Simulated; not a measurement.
Reaction (ligand exchange at the Sb–O bond): `[GaH2][O][SbH2]` + `CCN` → `CC[NH][SbH2]` + `[OH][GaH2]`

Isolated molecules relaxed with PBE0-D4/def2-TZVP; ΔE leaves out vibrations. CCSD(T)/CBS is the MP2 limit (def2-TZVPP, def2-QZVPP) plus CCSD(T) − MP2 in def2-TZVPP, frozen cores. Functionals use def2-TZVPP. B3LYP here is the variant with VWN-RPA as its local correlation; programs differ in this. def2 core potentials past Kr. For Ga, Sb outer-core shells are correlated without core-valence functions, which leaves a few kJ/mol of doubt a bond. Scalar relativity is left out up to krypton. One conformer a species, not always the lowest.

**Question.** Is it downhill or uphill in electronic energy at CCSD(T)/CBS, and by how much? (An estimate is asked.)

**Answer.** The program gave: Uphill: ΔE = +18.0 kJ/mol.

**Question.** What do these levels give: B3LYP-D4, B2PLYP, PBE, r2SCAN, PBE0, B3LYP, MP2/def2-TZVPP, CCSD/def2-TZVPP, MP2/def2-QZVPP, HF/CBS(def2), MP2/CBS(def2), CCSD/CBS(def2)? (An estimate is asked.)

**Answer.** The calculation gave: B3LYP-D4 22.2, B2PLYP 21.9, PBE 18.9, r2SCAN 20.6, PBE0 18.6, B3LYP 24.3, MP2/def2-TZVPP 12.8, CCSD/def2-TZVPP 17.5, MP2/def2-QZVPP 14.3, HF/CBS(def2) 31.5, MP2/CBS(def2) 14.5, CCSD/CBS(def2) 19.2 kJ/mol.

Largest T1 diagnostic among the species: 0.016.

In def2-TZVPP, CCSD(T) changes the Hartree–Fock value by −13.6 kJ/mol (the triples alone add −1.2 kJ/mol) and MP2 changes it by −17.1 kJ/mol.

Wall times of runs on species here (5 to 12 atoms): PBE0-D4/def2-TZVPP single point (4 runs), 1.2 to 3.8 s each on 2 to 4 threads; PBE0-D4/def2-TZVP vibrational analysis (3 runs), 47 s to 2.1 min each on 2 threads. They ran on Arm Neoverse V1 or Intel Xeon Platinum 8375C (where recorded). Some hosts were shared, so the times are rough. The program was a development build.
